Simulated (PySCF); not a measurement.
## Radial density of Fm⁷⁶⁺ (fermium, charge +76)

M06-2X, [Ar] 3d6, high-spin 5D determinant. Calculation: PySCF 2.14, in an uncontracted even-tempered set (16 s from 27 bohr⁻², ratio 2.5; 10 p from 35 bohr⁻², ratio 2.5; 7 d from 35 bohr⁻², ratio 2.5; 4 f from 130 bohr⁻², ratio 2.7; 3 g from 190 bohr⁻², ratio 2.7); no relativity, point nucleus.

```csv
r (bohr),4πr²ρ (e/bohr),4πr²(ρα − ρβ)
0.000256,0.5616,0.0000
0.000430,1.534,-0.0001
0.000723,4.094,-0.0002
0.00122,10.50,-0.0006
0.00205,25.16,-0.0013
0.00344,53.90,-0.0028
0.00579,95.88,-0.0044
0.00973,127.5,0.0018
0.0164,122.0,0.1084
0.0275,135.4,1.2767
0.0463,173.4,9.0405
0.0779,118.1,30.3631
0.131,120.5,30.0360
0.220,23.51,4.0203
0.371,0.2183,0.0338
```

A non-relativistic calculation at this Z misses sizeable relativistic shifts. Spin-orbit coupling is strong in this species (close to jj coupling), so the high-spin LS determinant is a model state, not a physical level.

(1) Where is the radial spin density 4πr²(ρα − ρβ) most negative, and why is it negative at all?

Results:

(1) Around r = 0.00579 bohr, down to -0.0044 e/bohr: exchange with the open shell polarises the paired shells in an unrestricted calculation.
